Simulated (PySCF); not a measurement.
C₃H₉As, SMILES C[As](C)C (connectivity only; charge and spin as stated), charge +1, multiplicity 2. The structure is a stationary point at PBE0-D3(BJ)/def2-SVP. The spin state was assumed, not searched.

These are PBE0-D3(BJ)/def2-SVP (PySCF 2.14.0) values and carry that method's errors.

Harmonic wavenumbers (cm⁻¹): 117, 130, 130, 176, 192, 192, 590, 649, 649, 779, 779, 793, 918, 929, 929, 1268, 1268, 1295, 1387, 1405, 1405, 1411, 1411, 1430, 3057, 3057, 3060, 3180, 3180, 3182, 3211, 3212, 3212. Rotational constants (GHz): 5.124, 5.124, 2.996; symmetry number 3.

Problem. Work out the zero-point energy and the ideal-gas rigid-rotor harmonic-oscillator thermochemistry at 298.15 K and 1 atm.

Solution. ZPE = ½ Σ hcν = ½ × 48583 cm⁻¹ = 290.59 kJ/mol. H − E(el) = 312.89 kJ/mol. Entropy in J/(mol K): translation 168.46, rotation 98.88, vibration 76.45, spin 5.76, total 349.55. G − E(el) = 208.67 kJ/mol. Cp = 111.92 J/(mol K). Modes under 150 cm⁻¹ make the vibrational entropy uncertain.
